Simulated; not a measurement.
Excited configurations of the plutonium ion Pu+: one electron is placed in a higher orbital outside [Rn] 5f6. The ground configuration is [Rn] 5f6 7s1. All-electron calculation, Dirac Kohn-Sham, BLYP, spin-unpolarised, spherical densities, finite nucleus; open shells are shared between the two j in proportion to 2j + 1; Fermi nuclear charge, rms radius 5.8948 fm. Program: a radial shooting solver on a logarithmic mesh with Libxc functionals. Excitation = E - E(ground); binding = E(ion) - E, where the ion is the core of charge +2; n* = 2/sqrt(2 binding) in atomic units, and the quantum defect is n - n*.

outer orbital  excitation (eV)  binding (eV)     n*  quantum defect
6d                       2.256         9.566  2.385           3.615
6f                       8.419         3.404  3.999           2.001
7p                       3.872         7.950  2.616           4.384
7d                       7.369         4.454  3.496           3.504

The Delta-SCF ionisation energy is 11.822 eV (NIST Atomic Spectra Database: 11.5 eV, semi-empirical). Self-interaction in the functional shifts the binding energies and quantum defects, so they are the method's values and not measured ones. Spin polarisation and multiplet splitting are left out, so open shells lie too high by an amount that depends on their filling. Sharing an open shell by 2j + 1 raises it above the true ground level by a part of the spin-orbit splitting, which enters the differences from NIST.

Beside tabulated values, note that spin-unpolarised runs miss the spin-polarisation part of the exchange energy of open shells.

Time and hardware: 6 timed runs behind this took 0.19 to 0.29 s of wall time each (median 0.21 s), on one thread (processor not recorded).
